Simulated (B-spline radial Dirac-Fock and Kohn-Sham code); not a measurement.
Photoemission from Cm at 12200 eV, detector at θ = 30°, φ = 0°

System: the Cm atom in the configuration 1s2 2s2 2p6 3s2 3p6 3d10 4s2 4p6 4d10 4f14 5s2 5p6 5d10 5f7 6s2 6p6 6d1 7s2. Model: Dirac-Hartree-Slater photoionisation with a Latter tail; cross sections with all multipoles, angular parameters from the dipole term and its interference with E2. Program: a B-spline atomic structure program. Thresholds are tabulated edges, those marked * orbital energies of the model. For linearly polarised light dσ/dΩ = σ/(4π) [1 + β P₂(cos θ) + (δ + γ cos²θ) sin θ cos φ], with θ from the polarisation vector and φ the angle between the beam and the projection of the electron momentum on the plane normal to the polarisation. The dipole factor is 1 + βP₂ and the non-dipole term is the rest of the bracket. Open shells are filled statistically over j.

| subshell | threshold (eV) | σ (kb) | β | γ | δ | dipole factor | non-dipole term | dσ/dΩ (kb/sr) |
| --- | --- | --- | --- | --- | --- | --- | --- | --- |
| 3s | 6337.0 | 3.93 | 1.78 | 0.31 | -0.009 | 2.110 | +0.111 | 0.694 |
| 3p1/2 | 5937.0 | 5.78 | 1.58 | 0.05 | -0.004 | 1.987 | +0.017 | 0.922 |
| 3p3/2 | 4838.0 | 10.5 | 1.69 | 0.11 | 0.038 | 2.055 | +0.060 | 1.77 |
| 3d3/2 | 4224.0 | 7.25 | 1.34 | 1.09 | 0.166 | 1.838 | +0.492 | 1.34 |
| 3d5/2 | 4009.0 | 9.01 | 1.21 | 1.22 | 0.173 | 1.759 | +0.544 | 1.65 |
| 4s | 1684.0 | 1.22 | 1.80 | -0.08 | -0.010 | 2.126 | -0.036 | 0.203 |
| 4p1/2 | 1498.0 | 1.59 | 1.65 | 0.25 | -0.008 | 2.034 | +0.088 | 0.268 |
| 4p3/2 | 1207.0 | 2.72 | 1.77 | 0.37 | 0.035 | 2.106 | +0.158 | 0.490 |
| 4d3/2 | 916.0 | 1.65 | 1.39 | 1.35 | 0.137 | 1.867 | +0.576 | 0.321 |
| 4d5/2 | 862.0 | 2.05 | 1.20 | 1.40 | 0.159 | 1.747 | +0.605 | 0.384 |
| 4f5/2 | 484.0 | 0.275 | 0.81 | 1.78 | 0.422 | 1.507 | +0.880 | 0.0523 |
| 4f7/2 | 470.0 | 0.326 | 0.77 | 1.77 | 0.441 | 1.479 | +0.884 | 0.0613 |
| 5s | 383.0 | 0.338 | 1.81 | -0.13 | -0.010 | 2.129 | -0.055 | 0.0558 |
| 5p1/2 | 313.0 | 0.406 | 1.66 | 0.31 | -0.009 | 2.041 | +0.111 | 0.0695 |
| 5p3/2 | 229.0 | 0.673 | 1.78 | 0.44 | 0.033 | 2.115 | +0.182 | 0.123 |
| 5d3/2 | 124.0 | 0.343 | 1.39 | 1.40 | 0.131 | 1.869 | +0.592 | 0.0671 |
| 5d5/2 | 110.0 | 0.420 | 1.19 | 1.44 | 0.156 | 1.742 | +0.617 | 0.0788 |
| 5f5/2 | 12.74* | 0.0168 | 0.80 | 1.78 | 0.417 | 1.500 | +0.877 | 0.00319 |
| 5f7/2 | 11.16* | 0.0194 | 0.76 | 1.76 | 0.437 | 1.472 | +0.880 | 0.00364 |
| 6s | 60.11* | 0.0707 | 1.81 | -0.14 | -0.010 | 2.130 | -0.058 | 0.0117 |
| 6p1/2 | 39.05* | 0.0722 | 1.67 | 0.32 | -0.009 | 2.042 | +0.116 | 0.0124 |
| 6p3/2 | 26.36* | 0.107 | 1.79 | 0.46 | 0.033 | 2.117 | +0.187 | 0.0195 |
| 6d3/2 | 4.19* | 0.00222 | 1.39 | 1.41 | 0.130 | 1.870 | +0.595 | 0.000435 |
| 6d5/2 | 3.50* | 0.00235 | 1.19 | 1.44 | 0.155 | 1.741 | +0.618 | 0.000442 |
| 7s | 5.92* | 0.00665 | 1.81 | -0.14 | -0.010 | 2.130 | -0.059 | 0.00110 |

Values without a named source are computed, but for edge energies of neutral atoms, which are taken from tables.
